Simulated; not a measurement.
A set of 12 reactions (redistribution), with CCSD(T)/CBS values in kJ/mol:

```json
{"reaction": "`[NH2][AlH][CH2][GeH3]` + `[CH3][AlH][SiH3]` → `[CH3][AlH][GeH3]` + `[NH2][AlH][CH2][SiH3]`", "ΔE": "-38.6"}
{"reaction": "`[NH2][AlH][CH2][GeH3]` + `CBOCC` → `[CH3][AlH][CH2][GeH3]` + `CBOCN`", "ΔE": "125.8"}
{"reaction": "`N[Si](N)(F)Cl` + `[F][Zr]([F])([F])[Cl]` → `N[Si](F)(Cl)Cl` + `[NH2][Zr]([F])([F])[F]`", "ΔE": "73.9"}
{"reaction": "`B[Se]CC` + `C[SiH](N)Cl` → `CC[SeH]` + `BC[SiH](N)Cl`", "ΔE": "86.1"}
{"reaction": "`FC(F)(F)C[O][Hf]([F])([F])[F]` + `C[NH][GaH2]` → `C[NH][Hf]([F])([F])[F]` + `FC(F)(F)C[O][GaH2]`", "ΔE": "54.0"}
{"reaction": "`C[SiH](Cl)Cl` + `C#C[SiH](F)F` → `C#C[SiH](C)Cl` + `F[SiH](F)Cl`", "ΔE": "-0.1"}
{"reaction": "`N[Si](N)(F)Cl` + `N#[C][Sn]([F])([Cl])[Cl]` → `N#C[Si](N)(N)Cl` + `[F][Sn]([F])([Cl])[Cl]`", "ΔE": "70.9"}
{"reaction": "`F[SiH]([SiH3])Cl` + `CCB(C)[SiH3]` → `C[SiH2][SiH](F)Cl` + `CB(C)[SiH3]`", "ΔE": "-52.4"}
{"reaction": "`C[SiH](Cl)Cl` + `C[CH2][Ga]([Cl])[Cl]` → `C[Si](Cl)(Cl)Cl` + `C[CH2][GaH][Cl]`", "ΔE": "28.6"}
{"reaction": "`B[Se]CC` + `C[Se]B(O)O` → `CC[Se]B(O)O` + `B[Se]C`", "ΔE": "-1.1"}
{"reaction": "`C[SiH](Cl)Cl` + `CS[Si]S` → `C[Si](S)(Cl)Cl` + `CS[SiH]`", "ΔE": "34.4"}
{"reaction": "`[OH][Al]([SH])[Cl]` + `CN(C)[Si]F` → `[F][Al]([SH])[Cl]` + `CN(C)[Si]O`", "ΔE": "7.1"}
```

Calculated with an electronic-structure code (gas phase, PBE0-D4/def2-TZVP geometries, no zero-point term in ΔE). CCSD(T)/CBS adds triple-zeta CCSD(T) − MP2 to the extrapolated MP2 energy (def2 sets, frozen cores). This one scheme is used for every species. Functionals use def2-TZVPP. B3LYP here is the variant with VWN-RPA as its local correlation; programs differ in this. def2 core potentials past Kr. For Ga, Ge, Hf, Se, Sn, Zr outer-core shells are correlated without core-valence functions, which leaves a few kJ/mol of doubt a bond. Scalar relativity is left out up to krypton. One conformer a species, not always the lowest.

Question: Give the mean, mean absolute and largest difference (level minus CCSD(T)/CBS, kJ/mol) for: PBE-D4, PBE0-D4, B3LYP-D4, ωB97X-V, B2PLYP, PBE, B3LYP, HF/def2-TZVPP, SCS-MP2/def2-TZVPP, HF/def2-QZVPP, MP2/def2-QZVPP, SCS-MP2/def2-QZVPP, HF/CBS(def2), MP2/CBS(def2). (Best estimate.)

Answer: Computed: 
```
             level  mean  mean absolute  largest
            PBE-D4  -3.1            4.0    -15.4
           PBE0-D4  -2.1            2.3     -8.5
          B3LYP-D4  -1.4            1.9     -7.3
           ωB97X-V  -1.7            2.2     -6.9
            B2PLYP   0.2            1.5      3.6
               PBE  -2.4            3.9    -15.0
             B3LYP  -0.4            2.7     -6.8
     HF/def2-TZVPP   2.6            4.9     13.8
SCS-MP2/def2-TZVPP   0.9            1.6      4.4
     HF/def2-QZVPP   2.5            4.9     13.7
    MP2/def2-QZVPP   0.0            1.2      3.0
SCS-MP2/def2-QZVPP   0.5            1.0      3.1
      HF/CBS(def2)   2.4            4.9     13.9
     MP2/CBS(def2)  -0.3            1.5      3.2
```

The largest T1 diagnostic in the set is 0.017, for `[F][Zr]([F])([F])[Cl]` (customary mark 0.02).

CCSD(T)/CBS is a level of theory with its own doubt, and the functionals carry their triple-zeta basis error, so these figures describe this set and don't rank the functionals.

Wall times of runs on species here (5 to 16 atoms): PBE-D4/def2-TZVPP single point (43 runs), 1.1 to 4.5 s each on 2 to 4 threads, plus one NVIDIA H100 GPU for 2 of the runs; B3LYP-D4/def2-TZVPP single point (43 runs), 1.7 to 9.5 s each on 2 to 4 threads, plus one NVIDIA H100 GPU for 2 of the runs; wB97X-V/def2-TZVPP single point (43 runs), 3 to 13 s each on 2 to 4 threads, plus one NVIDIA H100 GPU for 2 of the runs; MP2/def2-QZVPP single point (40 runs), 4.7 to 46 s each on 2 to 4 threads, plus one NVIDIA H100 GPU for 3 of the runs; PBE0-D4/def2-TZVP relaxation (43 runs), 8.5 s to 2.1 min each on 2 to 4 threads, plus one NVIDIA H100 GPU for 4 of the runs; PBE0-D4/def2-TZVP vibrational analysis (33 runs), 30 s to 5 min each on 2 to 4 threads, plus one NVIDIA H100 GPU for 2 of the runs. They ran on various AMD EPYC, Arm Neoverse and Intel Xeon processors (where recorded). Some hosts and some GPUs were shared with other jobs. The program was a development build.
